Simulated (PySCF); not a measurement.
Species: C6H11Br.
Atom-mapped SMILES: `[Br:1][CH:2]1[CH2:3][CH2:4][CH2:5][CH2:6][CH2:7]1` (hydrogens: H8 on C2; H9, H10 on C3; H11, H12 on C4; H13, H14 on C5; H15, H16 on C6; H17, H18 on C7)

Method: PBE0-D3(BJ)/def2-SVP geometry optimisation, gas phase in PySCF 2.14.0; density fitting, grid level 1; the optimiser is geomeTRIC in internal coordinates, started from a GFN2-xTB structure with every atom displaced at random (about 0.01 Å).

Step 0: E = -76420.1497 eV
```
atom  x, y, z in Å  |  force x, y, z in eV/Å
Br1     1.6974    1.1897    1.7453   -0.001   0.078  -0.143
C2      1.3058    0.6104   -0.1086    0.570   0.319  -0.490
C3      0.0572    1.3208   -0.6496    1.413   0.575   1.400
C4     -1.1566    0.8608    0.0669   -1.911  -0.570  -0.116
C5     -1.3392   -0.6635   -0.0416    0.150   0.748   1.444
C6     -0.1202   -1.3417    0.5701    0.109   0.093  -0.592
C7      1.1680   -0.8991   -0.1350   -0.991   0.471   0.603
H8      2.2174    0.9271   -0.6661   -0.428  -0.091   0.273
H9      0.1902    2.4099   -0.5167    0.006  -0.110  -0.254
H10    -0.0014    1.0942   -1.6988   -0.081  -0.133  -1.016
H11    -1.1514    1.1462    1.1311    0.208   0.058  -0.020
H12    -2.0510    1.3533   -0.3655    0.142   0.000   0.085
H13    -2.2670   -0.9674    0.4826    0.202   0.013  -0.100
H14    -1.4538   -0.9419   -1.0737   -0.076  -0.307  -0.984
H15    -0.0521   -1.1099    1.6344    0.011   0.139   0.336
H16    -0.2161   -2.4164    0.4970   -0.020  -0.750  -0.033
H17     2.0316   -1.3597    0.3211    0.602  -0.343   0.180
H18     1.1137   -1.2009   -1.1785    0.095  -0.189  -0.573
```

**Question.** Estimate the geometry and energy of step 1. (The exact step hangs on the optimiser's Hessian estimate; all steps are aligned on step 0, rigid shifts and turns removed.)

**Answer.** E = -76420.2870 eV, largest force 0.310 eV/Å
```
atom  x, y, z in Å  |  force x, y, z in eV/Å
Br1     1.7492    1.2316    1.7268    0.001   0.001   0.030
C2      1.3217    0.6169   -0.1001   -0.139  -0.024   0.029
C3      0.0806    1.3317   -0.6125   -0.126  -0.138  -0.222
C4     -1.2085    0.8612    0.0621    0.304   0.015   0.024
C5     -1.3475   -0.6536   -0.0108   -0.024  -0.084  -0.298
C6     -0.1235   -1.3599    0.5607   -0.033  -0.039   0.114
C7      1.1573   -0.8950   -0.1171    0.161  -0.070  -0.060
H8      2.2049    0.9188   -0.6744    0.061   0.017  -0.015
H9      0.2013    2.4182   -0.5173    0.027   0.097  -0.002
H10     0.0230    1.1119   -1.7020    0.008   0.045   0.195
H11    -1.1881    1.1814    1.1166   -0.030   0.009   0.043
H12    -2.0701    1.3565   -0.4050   -0.086   0.042  -0.035
H13    -2.2566   -0.9820    0.5137   -0.058  -0.017   0.023
H14    -1.4752   -0.9500   -1.0757    0.005   0.024   0.209
H15    -0.0525   -1.1503    1.6433    0.008  -0.010  -0.041
H16    -0.2237   -2.4542    0.4612    0.010   0.065  -0.008
H17     2.0441   -1.3778    0.3298   -0.096   0.052  -0.066
H18     1.1360   -1.1934   -1.1850    0.008   0.013   0.080
```

The energy changes by -0.1374 eV. The first-order estimate −F·Δx gives -0.3236 eV and the mean of the old and new forces, exact on a quadratic surface, -0.1393 eV. The step makes an angle of 61° with the force vector and moves no atom by more than 0.069 Å.

What follows is the cost of the whole optimisation. Hardware: an Arm Neoverse V2 with one thread, no GPU, shared host with 32 logical CPUs at a one-minute load of 5.9. Cost: 50 s wall, 0.75 GiB resident at most.
